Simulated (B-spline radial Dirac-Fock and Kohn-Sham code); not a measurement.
# Auger decay of the L3 hole in Md⁶⁺

System: mendelevium as Md⁶⁺, [Rn] 5f9.

Input of the calculation (task.json; shells as n, l, electrons):

```json
{"items": [{
  "Z": 101,
  "q": 6,
  "cfg": [[1, 0, 2], [2, 0, 2], [2, 1, 6], [3, 0, 2], [3, 1, 6], [3, 2, 10], [4, 0, 2], [4, 1, 6], [4, 2, 10], [4, 3, 14], [5, 0, 2], [5, 1, 6], [5, 2, 10], [5, 3, 9], [6, 0, 2], [6, 1, 6]],
  "A": 258,
  "rrms": 5.8921,
  "do": ["binding", "quiet", "decay"],
  "holes": ["K", "L1", "L2", "L3", "M1", "M2", "M3", "M4", "M5", "N1", "N2", "N3", "N4", "N5", "N6", "N7"]
}]}
```

Run with: `python xray_run.py task.json out`

The computed values come from a radial finite-basis atomic code: independent-particle rates on relativistic LDA orbitals of the hole state (multipoles up to L = 3, Coulomb Auger matrix elements, transition energies from Dirac-Fock). Kinetic energies are configuration averages from the vacuum level; the two-hole energies are estimated from single-hole states.

```
transition  kinetic energy (eV)  width (meV)  share (%)
   L3-M1M3               8150.6          164        3.2
   L3-M2M3               8573.3          282        5.5
   L3-M2M5               9506.3         84.6        1.7
   L3-M3M3              10026.0          293        5.7
   L3-M3M4              10689.2          337        6.6
   L3-M3M5              10970.1          404        7.9
   L3-M4M5              11621.0          877       17.1
   L3-M5M5              11898.6          535       10.5
   L3-M3N2              13800.6         69.7        1.4
   L3-M3N3              14206.8          128        2.5
   L3-M3N4              14522.5         81.6        1.6
   L3-M3N5              14594.9         96.4        1.9
   L3-M5N3              15148.7         73.5        1.4
   L3-M4N5              15264.1          148        2.9
   L3-M5N4              15465.1          179        3.5
   L3-M5N5              15538.5          209        4.1
```

The listed channels hold 77 % of the non-radiative rate. Summed by principal shells, of 5.12 eV in all: LMM 61.2 %, LMN 27.9 %, LMO 6.0 %, LNN 2.9 %, LNO 1.3 %, LMP 0.5 %.
